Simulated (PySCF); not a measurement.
Correlation energy of S- (sulfur, charge -1)

[Ne] 3s2 3p5, 2P determinant. Calculation: PySCF 2.14, in aug-cc-pCVTZ-DK with one added diffuse shell each of s, p, d, f type (9s8p6d4f, 91 functions); scalar relativity by spin-free X2C-1e. Frozen: [Ne]; 7 electrons correlated.

| level | correlation energy (mhartree) |
| --- | --- |
| CCSD | -179.21 |
| (T) | -8.34 |
| CCSD(T) | -187.55 |

Diagnostics: T1 = 0.011, D1 = 0.0270, largest double amplitude 0.031.

Cost of the coupled-cluster step: about 27 core-seconds, for 7 correlated electrons.

Iterations:

```
CC2 = 0
CCSD nocc = (np.int64(4), np.int64(3)), nmo = (86, 86)
frozen orbitals [[0, 1, 2, 3, 4], [0, 1, 2, 3, 4]]
max_cycle = 100
direct = 0
conv_tol = 1e-08
conv_tol_normt = 1e-06
diis_space = 8
diis_start_cycle = 0
Init t2, MP2 energy = -0.158904104596556
Init E_corr(UCCSD) = -0.158904104598428
cycle = 1  E_corr(UCCSD) = -0.173660283528478  dE = -0.0147561789  norm(t1,t2) = 0.0482226
cycle = 2  E_corr(UCCSD) = -0.177494704442912  dE = -0.00383442091  norm(t1,t2) = 0.0169561
cycle = 3  E_corr(UCCSD) = -0.178713313239565  dE = -0.0012186088  norm(t1,t2) = 0.00853956
cycle = 4  E_corr(UCCSD) = -0.179279507743289  dE = -0.000566194504  norm(t1,t2) = 0.00400172
cycle = 5  E_corr(UCCSD) = -0.179237801838955  dE = 4.17059043e-05  norm(t1,t2) = 0.00162136
cycle = 6  E_corr(UCCSD) = -0.179201501803886  dE = 3.63000351e-05  norm(t1,t2) = 0.000832677
cycle = 7  E_corr(UCCSD) = -0.179208459904967  dE = -6.95810108e-06  norm(t1,t2) = 0.000346271
cycle = 8  E_corr(UCCSD) = -0.179214066067592  dE = -5.60616262e-06  norm(t1,t2) = 0.000149878
cycle = 9  E_corr(UCCSD) = -0.179213699840142  dE = 3.6622745e-07  norm(t1,t2) = 6.79045e-05
cycle = 10  E_corr(UCCSD) = -0.179213172558254  dE = 5.27281887e-07  norm(t1,t2) = 2.80918e-05
cycle = 11  E_corr(UCCSD) = -0.179213182145631  dE = -9.58737703e-09  norm(t1,t2) = 1.37218e-05
cycle = 12  E_corr(UCCSD) = -0.179213204033745  dE = -2.18881141e-08  norm(t1,t2) = 6.02665e-06
cycle = 13  E_corr(UCCSD) = -0.179213188369614  dE = 1.56641315e-08  norm(t1,t2) = 2.21331e-06
cycle = 14  E_corr(UCCSD) = -0.179213179939889  dE = 8.42972461e-09  norm(t1,t2) = 1.06982e-06
cycle = 15  E_corr(UCCSD) = -0.179213181308564  dE = -1.36867476e-09  norm(t1,t2) = 4.18618e-07
UCCSD converged
E(UCCSD) = -398.8023562269651  E_corr = -0.1792131813085639
UCCSD(T) correction = -0.008342308902741
```
